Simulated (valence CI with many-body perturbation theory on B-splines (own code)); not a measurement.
Forbidden lines of Rg XXXVIII

Level of theory: relativistic CI+MBPT: six valence electrons over a frozen Dirac-Fock core [Xe] 4f14, a basis of 7 s, 7 p, 8 d, 6 f, 4 g, 1 h functions for each j, with the one-electron correlation potential Σ1, the two-electron term Σ2, the three-electron term Σ3, Breit, model QED; selected CI, second order for the rest, scaled by the run's own slope (own B-spline code, finite nucleus).

No measured spectrum was set against this ion. As an estimate, large intervals hold to a few tenths of a per cent, small ones and those within an open d or f shell to about a per cent. Not all symmetries were solved, so the list stops early. Among the levels kept, up to 450 cm⁻¹ of a level comes from second order outside the variational space, and about a tenth of that is noise between levels of different J, which matters for small intervals. Only levels of the ground parity were solved; by the run's estimate the other parity begins above the list, which can be wrong where configurations are misplaced. The start configuration was taken from a lighter ion of the sequence.

Lines 1 to 9 of 9 in falling wavelength, among levels below 302780 cm⁻¹, chosen from the decays that carry over 1 % of a level's rate. Wavelengths and rates use the calculated energies. Electric multipoles are in the length gauge with retardation, E1 and E2 with the static RPA response of the core. M1 uses the relativistic operator with retardation. S is in atomic units (e²a₀⁴ for E2 and M2, e²a₀⁶ for E3), for M1 in squared Bohr magnetons. Weak lines are less certain than strong ones. Lines between different terms over intervals too small for the method are left out, as are lines whose strength nearly cancels. The highest levels of a list are the least certain.

Levels are named by their leading jj configuration (3d3/2^4 stands for four electrons in 3d with j = 3/2), which in mixed levels can hold well under half, so a name can repeat and another be missing.

```tsv
λ vac (nm)	Upper	Lower	Type	A (s⁻¹)	S (a.u.)
536.0	(5d3/2^4 5d5/2^2) J=2	(5d3/2^4 5d5/2^2) J=4	E2	4.60e-03	9.08e-02
206.5	(5d3/2^4 5d5/2^2) J=0	(5d3/2^4 5d5/2^2) J=2	E2	2.10e+00	7.03e-02
45.33	(5d3/2^3 5d5/2^3) J=1	(5d3/2^4 5d5/2^2) J=0	M1	7.72e+04	7.99e-01
38.92	(5d3/2^3 5d5/2^3) J=3	(5d3/2^4 5d5/2^2) J=2	M1	1.44e+05	2.21e+00
37.17	(5d3/2^3 5d5/2^3) J=1	(5d3/2^4 5d5/2^2) J=2	M1	5.32e+05	3.04e+00
36.29	(5d3/2^3 5d5/2^3) J=3	(5d3/2^4 5d5/2^2) J=4	M1	3.79e+05	4.69e+00
35.92	(5d3/2^3 5d5/2^3) J=4	(5d3/2^4 5d5/2^2) J=4	M1	4.64e+05	7.17e+00
33.29	(5d3/2^3 5d5/2^3) J=5	(5d3/2^4 5d5/2^2) J=4	M1	1.04e+05	1.56e+00
33.29	(5d3/2^3 5d5/2^3) J=5	(5d3/2^4 5d5/2^2) J=4	E2	1.29e+03	5.19e-02
```

The calculation behind this took 43 min (wall time) on one thread of Intel Xeon at 2.3 GHz. The host was shared with other jobs, which can slow a run.
